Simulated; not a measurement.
Consider the ligand exchange at the Si–I bond: `I[SiH]1CS1` + NH₃ → `N[SiH]1CS1` + HI.

Calculated with an electronic-structure code (gas phase, PBE0-D4/def2-TZVP geometries, no zero-point term in ΔE). CCSD(T)/CBS is the MP2 limit (def2-TZVPP, def2-QZVPP) plus CCSD(T) − MP2 in def2-TZVPP, frozen cores. This one scheme is used for every species. DFT in def2-TZVPP. HSE06 is defined as in plane-wave codes. def2 core potentials past Kr. For I outer-core shells are correlated without core-valence functions, which leaves a few kJ/mol of doubt a bond. Each species was taken in one conformer, which may not be the lowest.

```tsv
level	ΔE (kJ/mol)
HSE06	30.7
HF/def2-TZVPP	14.3
```

(1) What does CCSD(T)/CBS give? (Estimate.)

Largest T1 diagnostic among the species: 0.011.

## Answers

(1) The program gave: +31.1 kJ/mol. The listed levels differ from it by -0.4, -16.8 kJ/mol.

In def2-TZVPP, CCSD(T) changes the Hartree–Fock value by +8.8 kJ/mol (the triples alone add +3.1 kJ/mol) and MP2 changes it by +17.4 kJ/mol. The D4 term adds +3.9 kJ/mol with B3LYP and +2.1 kJ/mol with PBE0; it sums over pairs of atoms, weighted by their polarisabilities, and B3LYP, whose exchange is more repulsive, gets the larger term. At CCSD(T), def2-SVP lies −9.6 kJ/mol from the extrapolated value and def2-TZVPP −8.0 kJ/mol.

B3LYP here is the variant with VWN-RPA as its local correlation; programs differ in this.

CCSD(T)/CBS has its own doubt, a few kJ/mol and more with outer-core shells, so smaller differences from it don't rank the levels.

Wall times of runs on species here (2 to 9 atoms): CCSD(T)/def2-SVP single point (4 runs), 0.35 to 9.5 s each; CCSD(T)/def2-QZVPP single point (2 runs), 2.6 to 10 s each; MP2/def2-QZVPP single point (2 runs), 26 to 39 s each; PBE0-D4/def2-TZVP vibrational analysis (4 runs), 3.6 s to 4.6 min each. They ran on 2 threads of various AMD EPYC and Arm Neoverse processors (where recorded). Some hosts were shared with other jobs. The program was a development build.
